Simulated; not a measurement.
Ideal-gas functions of B₂F₂H₄ (`[BH2-]1[F+][BH2-][F+]1`) at 400 K and 1 bar, from a frequency run at PBE0-D4/def2-TZVP.

Molar mass 63.65 g/mol, point group D2h (symmetry number 4), electronic degeneracy 1, moments of inertia 42.106, 47.851, 81.124 u Å². Harmonic wavenumbers (cm⁻¹, unscaled): 99, 396, 576, 683, 759, 821, 833, 852, 924, 985, 1104, 1186, 1211, 1244, 2609, 2625, 2720, 2727.

Use S(trans) = R[1.5 ln M + 2.5 ln T − 1.1517]; rotational temperatures θ = 24.2544 K / I; S(rot) = R[ln(√π/σ · √(T³/θAθBθC)) + 1.5]; for each mode x = 1.438777 ν̃/T, S = R[x/(eˣ − 1) − ln(1 − e⁻ˣ)] and H = RT x/(eˣ − 1); 1 cm⁻¹ = 0.0119627 kJ/mol; R = 8.31446 J/(mol·K).

By hand: the entropy, in J/(mol·K).

Translation 166.8. Rotation: θ = 0.576, 0.5069, 0.299 K, giving 90.6. Vibration, mode by mode: 16.94, 6.04, 3.60, 2.66, 2.14, 1.80, 1.74, 1.64, 1.34, 1.12, 0.79, 0.62, 0.58, 0.52, 0.01, 0.01, 0.01, 0.00, in all 41.6. Electronic 0.0. Sum 299.0 J/(mol·K).

By hand: H − E and G − E in kJ/mol, counted from the electronic energy.

Zero-point energy ½ × 22354 × 0.0119627 = 133.7; thermal vibration 9.8; translation, rotation and pV give 4 RT = 13.3. H − E = 156.8 kJ/mol, and G − E = 156.8 − 400 × 299.0/1000 = 37.2 kJ/mol.

Vibration gives 14 % of the entropy, 16.9 J/(mol·K) of it from the mode under 150 cm⁻¹: soft modes count most, and the harmonic formula is weakest for them.

Wall times of runs on this molecule (8 atoms): PBE0-D4/def2-TZVP relaxation, 9.5 s; PBE0-D4/def2-TZVP vibrational analysis, 35 s. They ran on 4 threads (processor not recorded). The program was a development build.
